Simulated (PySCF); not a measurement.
A GIAO shielding run with PySCF 2.14.0 with density-fitted response routines (density fitting, non-relativistic, gas phase) on `CCS[SiH2]COC`, C4H12OSSi:

```
$ OMP_NUM_THREADS=1 python probes_run.py task.json out

{"job": {"kind": "nmr", "xc": "PBE0", "basis": "pcSseg-1"}, "charge": 0, "multiplicity": 1}
C      3.511730     0.482578    -0.549395
C      2.885958    -0.841802    -0.163082
S      1.446805    -0.634476     0.952277
Si    -0.086130    -0.111443    -0.449481
C     -1.704431    -0.031537     0.530927
O     -2.698999     0.245272    -0.432464
C     -3.986702     0.354773     0.117276
H      4.400530     0.308061    -1.152583
H      2.812657     1.085347    -1.123490
H      3.797731     1.036013     0.341389
H      2.549277    -1.396247    -1.037208
H      3.590157    -1.452903     0.399163
H     -0.132242    -1.158026    -1.468247
H      0.200798     1.186911    -1.058447
H     -1.685239     0.755398     1.297663
H     -1.924794    -0.975195     1.048995
H     -4.038497     1.177844     0.841122
H     -4.280742    -0.574293     0.621591
H     -4.667672     0.552974    -0.708305
```

Hardware: 1 thread of an Arm Neoverse V1, shared host. The job also computes population analyses, field gradients.

Q: How large is the calculation?

A: 74 electrons, 193 basis functions and 1047 auxiliary functions.

Q: How long does it take, and how much memory does it need?

A: 41 s of wall time, with 13 SCF cycles and 5 response iterations; peak memory 0.89 GiB. Times on a shared host scatter by some tens of per cent.
